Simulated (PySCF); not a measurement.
Species: `C(C)(C)CS[SiH2]NC`. The columns A, B, C and D hold Mulliken, IAO, Hirshfeld and ESP-fitted charges (e) of one PBE0/pcSseg-1 density (PySCF), in a shuffled order. Coordinates in Å (GFN2-xTB); the density's dipole moment is (1.38, 1.13, -1.15) D.

```json
{"atom": "C1", "x": "4.017", "y": "0.478", "z": "0.496", "A": "-0.067", "B": "-0.094", "C": "-0.297", "D": "-0.264"}
{"atom": "N2", "x": "2.588", "y": "0.369", "z": "0.669", "A": "-0.246", "B": "-0.690", "C": "-0.687", "D": "-0.487"}
{"atom": "Si3", "x": "1.813", "y": "-1.098", "z": "1.095", "A": "+0.335", "B": "+0.755", "C": "+0.823", "D": "+0.496"}
{"atom": "S4", "x": "-0.276", "y": "-0.659", "z": "1.220", "A": "-0.083", "B": "-0.329", "C": "-0.215", "D": "-0.338"}
{"atom": "C5", "x": "-0.612", "y": "-0.262", "z": "-0.541", "A": "-0.066", "B": "-0.305", "C": "-0.323", "D": "-0.527"}
{"atom": "C6", "x": "-2.054", "y": "0.178", "z": "-0.776", "A": "-0.018", "B": "-0.363", "C": "-0.086", "D": "+0.696"}
{"atom": "C7", "x": "-3.032", "y": "-0.927", "z": "-0.390", "A": "-0.124", "B": "-0.213", "C": "-0.421", "D": "-0.636"}
{"atom": "C8", "x": "-2.366", "y": "1.465", "z": "-0.018", "A": "-0.124", "B": "-0.213", "C": "-0.421", "D": "-0.578"}
{"atom": "H9", "x": "4.387", "y": "-0.451", "z": "0.068", "A": "+0.046", "B": "+0.109", "C": "+0.142", "D": "+0.132"}
{"atom": "H10", "x": "4.540", "y": "0.649", "z": "1.442", "A": "+0.035", "B": "+0.105", "C": "+0.124", "D": "+0.101"}
{"atom": "H11", "x": "4.252", "y": "1.297", "z": "-0.185", "A": "+0.044", "B": "+0.116", "C": "+0.144", "D": "+0.110"}
{"atom": "H12", "x": "2.182", "y": "1.235", "z": "0.999", "A": "+0.112", "B": "+0.199", "C": "+0.260", "D": "+0.320"}
{"atom": "H13", "x": "2.051", "y": "-2.031", "z": "-0.004", "A": "-0.083", "B": "-0.105", "C": "-0.148", "D": "-0.085"}
{"atom": "H14", "x": "2.113", "y": "-1.699", "z": "2.391", "A": "-0.086", "B": "-0.103", "C": "-0.151", "D": "-0.080"}
{"atom": "H15", "x": "-0.392", "y": "-1.162", "z": "-1.116", "A": "+0.038", "B": "+0.157", "C": "+0.143", "D": "+0.191"}
{"atom": "H16", "x": "0.081", "y": "0.527", "z": "-0.833", "A": "+0.035", "B": "+0.158", "C": "+0.146", "D": "+0.134"}
{"atom": "H17", "x": "-2.149", "y": "0.373", "z": "-1.853", "A": "+0.040", "B": "+0.127", "C": "+0.133", "D": "-0.070"}
{"atom": "H18", "x": "-4.054", "y": "-0.621", "z": "-0.602", "A": "+0.040", "B": "+0.112", "C": "+0.138", "D": "+0.139"}
{"atom": "H19", "x": "-2.944", "y": "-1.141", "z": "0.672", "A": "+0.029", "B": "+0.126", "C": "+0.144", "D": "+0.188"}
{"atom": "H20", "x": "-2.820", "y": "-1.838", "z": "-0.945", "A": "+0.038", "B": "+0.110", "C": "+0.137", "D": "+0.140"}
{"atom": "H21", "x": "-3.389", "y": "1.779", "z": "-0.208", "A": "+0.040", "B": "+0.112", "C": "+0.138", "D": "+0.124"}
{"atom": "H22", "x": "-2.244", "y": "1.300", "z": "1.050", "A": "+0.029", "B": "+0.124", "C": "+0.144", "D": "+0.162"}
{"atom": "H23", "x": "-1.696", "y": "2.266", "z": "-0.325", "A": "+0.037", "B": "+0.107", "C": "+0.135", "D": "+0.133"}
```

**Question.** Which column most likely holds the ESP-fitted charges?

**Answer.** D. Σ q r misses the density's dipole by 0.06 D (D), 1.25 D (A), 1.57 D (C), 2.15 D (B). Charges fitted to the outside potential are the only set here that is tied to the molecule's multipoles.

**Question.** And the Hirshfeld charges?

**Answer.** A. The mean sizes are 0.078 e (A), 0.210 e (B), 0.239 e (C), 0.267 e (D), and Hirshfeld charges are commonly the smallest of these schemes.

As computed, A = Hirshfeld, B = Mulliken, C = IAO, D = ESP-fitted. Hydrogens on carbon: Hirshfeld +0.03 to +0.05, Mulliken +0.11 to +0.16, IAO +0.12 to +0.15, ESP-fitted -0.07 to +0.19 e.

The ESP scheme is a least-squares fit of atom-centred charges to the potential on four shells outside the van der Waals surface, with the total charge fixed. The Mulliken scheme gives each basis function's population to the atom it is centred on and halves the overlap population of two atoms between them.

One conformer (not necessarily the lowest) at the GFN2-xTB geometry, without solvent, vibrations or thermal averaging.

The values belong to the conformer `[CH3:1][NH:2][SiH2:3][S:4][CH2:5][CH:6]([CH3:7])[CH3:8]`: C1–N2–Si3–S4 180°, N2–Si3–S4–C5 66°, Si3–S4–C5–C6 -177°, S4–C5–C6–C7 -61°.

Run time: the PBE0/pcSseg-1 NMR shielding run behind this (23 atoms in its input) took 78 s on one thread of Arm Neoverse N1, with a peak memory of 1.1 GiB. The host was shared with other jobs.
